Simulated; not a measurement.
The numbers below are computed, except where a source is named.
Problem. All-electron atom: Pu4+ in [Rn] 5f4. Level of theory: scalar-relativistic Kohn-Sham, r2SCAN, spin-polarised, spherical densities, finite nucleus; open shells are filled with parallel spins first (spin-orbit coupling, left out, can overturn this in heavy ions); meta-GGA in the generalised Kohn-Sham scheme; Fermi nuclear charge, rms radius 5.8948 fm (a radial shooting solver on a logarithmic mesh with Libxc functionals). Some entries of the table are withheld. Estimate them.

| orbital | occ. | eigenvalue (hartree) | <r> (bohr) | <1/r> (bohr^-1) |
|---|---|---|---|---|
| 1s down | 1 | -4496.436 | 0.01322 | 127.4 |
| 1s up | 1 | -4496.436 | 0.01322 | 127.4 |
| 2s down | 1 | -850.3736 | 0.05548 | 30.08 |
| 2s up | 1 | -850.3733 | 0.05548 | 30.08 |
| 2p down | 3 | -701.7356 | 0.05200 | 24.83 |
| 2p up | 3 | -701.7355 | 0.05200 | 24.83 |
| 3s up | 1 | -217.9670 | 0.1431 | 11.08 |
| 3s down | 1 | -217.9428 | 0.1431 | 11.08 |
| 3p up | 3 | -176.7751 | 0.1478 | 9.606 |
| 3p down | 3 | -176.7499 | 0.1478 | 9.607 |
| 3d up | 5 | -142.0201 | 0.1347 | 8.880 |
| 3d down | 5 | -142.0011 | 0.1347 | 8.880 |
| 4s up | 1 | -57.73355 | 0.3092 | 4.837 |
| 4s down | 1 | -57.72210 | 0.3092 | 4.835 |
| 4p up | 3 | -44.23868 | 0.3336 | 4.240 |
| 4p down | 3 | -44.23123 | 0.3337 | 4.239 |
| 4d up | 5 | -30.96588 | 0.3460 | 3.827 |
| 4d down | 5 | -30.95663 | 0.3460 | 3.826 |
| 4f up | 7 | -17.07722 | 0.3405 | 3.482 |
| 4f down | 7 | -17.05717 | 0.3405 | 3.482 |
| 5s up | 1 | -14.21132 | 0.6416 | 2.184 |
| 5s down | 1 | -14.14073 | 0.6398 | 2.192 |
| 5p up | 3 | -10.01435 | 0.7215 | 1.884 |
| 5p down | 3 | -9.91488 | 0.7191 | 1.893 |
| 5d up | 5 | -5.62880 | (1) | 1.576 |
| 5d down | 5 | -5.50432 | (2) | 1.584 |
| 6s up | 1 | -3.37445 | (3) | 0.9595 |
| 6s down | 1 | -3.27092 | (4) | 0.9453 |
| 6p up | 3 | -2.29104 | 1.649 | 0.7846 |
| 6p down | 3 | -2.21867 | 1.672 | 0.7704 |
| 5f up | 4 | -1.62337 | 1.216 | (5) |
| 5f down | 0 | -1.49658 | 1.235 | (6) |

Solution. 
(1) 5d up <r> (bohr): 0.8399
(2) 5d down <r> (bohr): 0.8375
(3) 6s up <r> (bohr): 1.379
(4) 6s down <r> (bohr): 1.396
(5) 5f up <1/r> (bohr^-1): 1.074
(6) 5f down <1/r> (bohr^-1): 1.064

Time and hardware: the calculation behind this needed 0.38 s of wall time on one thread (processor not recorded).
